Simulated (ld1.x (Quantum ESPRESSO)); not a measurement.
**Se (Z = 34) PAW: all-electron and pseudo phase curves**

Se, PAW, made with ld1.x (Quantum ESPRESSO) 7.5 (PBE, scalar-relativistic). Core [Ne] 3s2, reference 3p6 3d10 4s2 4p4. Waves: 4s (bound): rcut 1.15, rcutus 1.60 bohr; 4s channel at -0.6 Ry: rcut 1.15, rcutus 1.60 bohr; 3p (bound): rcut 0.80, rcutus 0.90 bohr; 4p (bound): rcut 0.80, rcutus 0.90 bohr; 3d (bound): rcut 0.90, rcutus 1.25 bohr; 3d channel at -2.8 Ry: rcut 0.90, rcutus 1.25 bohr. Local part: all-electron potential smoothed inside 0.80 bohr (lloc = -1). Core correction: Bessel-smoothed model core, default radius (core density twice the valence density). Augmentation charge: BESSEL, radius 0.70 bohr.

The phase is arctan(r·u′/u) with u = r·R(r), unwrapped; energies in Ry, scanned from -13 to 5 Ry. A pole is an energy at which the radial function vanishes at the test radius. The pseudo phase is shifted by a multiple of π to meet the all-electron one at the reference energy, and phase errors are pseudo minus all-electron; the curves can meet again beyond the range given. Levels narrower than the energy grid can be missing from the lists of poles.

```json
{"channel": "s", "radius (bohr)": "1.74", "reference energy (Ry)": "-1.27", "poles, all-electron": "2.75", "poles, pseudo": "2.74", "unbroken range about the reference energy with phases within 0.05 rad": "the whole range", "phase error 1 Ry above the reference energy (rad)": "+0.000"}
{"channel": "p", "radius (bohr)": "1.74", "reference energy (Ry)": "-0.48", "poles, all-electron": "-11.21, 4.63", "poles, pseudo": "-11.21, -4.71, 4.40", "unbroken range about the reference energy with phases within 0.05 rad": "above -4.6", "phase error 1 Ry above the reference energy (rad)": "-0.003"}
{"channel": "d", "radius (bohr)": "1.74", "reference energy (Ry)": "-3.90", "poles, all-electron": "-3.79", "poles, pseudo": "-3.79", "unbroken range about the reference energy with phases within 0.05 rad": "below 2.2", "phase error 1 Ry above the reference energy (rad)": "+0.000"}
```

Note: ghost state, extra bound levels that the all-electron valence spectrum of the same l lacks: s at -412.9 eV (p not tested). A true bound ghost makes a file unfit for plane-wave use. Its overlap operator is not positive definite in a basis up to 400 Ry (lowest eigenvalue p -4.64), so the file is unfit for use: the generalised eigenproblem breaks down once the basis is large enough, and its test numbers describe a broken file.

Phases in the d channel:

```csv
E (Ry),all-electron,pseudo
-13.00,1.410,1.410
-12.52,1.407,1.407
-12.04,1.404,1.403
-11.56,1.400,1.400
-11.08,1.396,1.396
-10.60,1.392,1.392
-10.12,1.388,1.388
-9.64,1.383,1.383
-9.16,1.378,1.377
-8.68,1.372,1.372
-8.20,1.365,1.365
-7.72,1.358,1.358
-7.24,1.350,1.350
-6.76,1.341,1.341
-6.28,1.329,1.329
-5.80,1.315,1.315
-5.32,1.295,1.295
-4.84,1.261,1.261
-4.36,1.161,1.161
-3.88,-1.382,-1.382
-3.40,-1.755,-1.755
-2.92,-1.814,-1.814
-2.44,-1.850,-1.850
-1.96,-1.882,-1.882
-1.48,-1.916,-1.916
-1.00,-1.956,-1.956
-0.52,-2.005,-2.006
-0.04,-2.070,-2.071
0.44,-2.159,-2.162
0.92,-2.292,-2.299
1.40,-2.500,-2.516
1.88,-2.835,-2.870
2.36,-3.304,-3.361
2.84,-3.760,-3.819
3.32,-4.074,-4.123
3.80,-4.269,-4.309
4.28,-4.394,-4.429
4.76,-4.479,-4.512
```

Time and hardware: the run behind this took 1.9 s on one thread (processor not recorded).
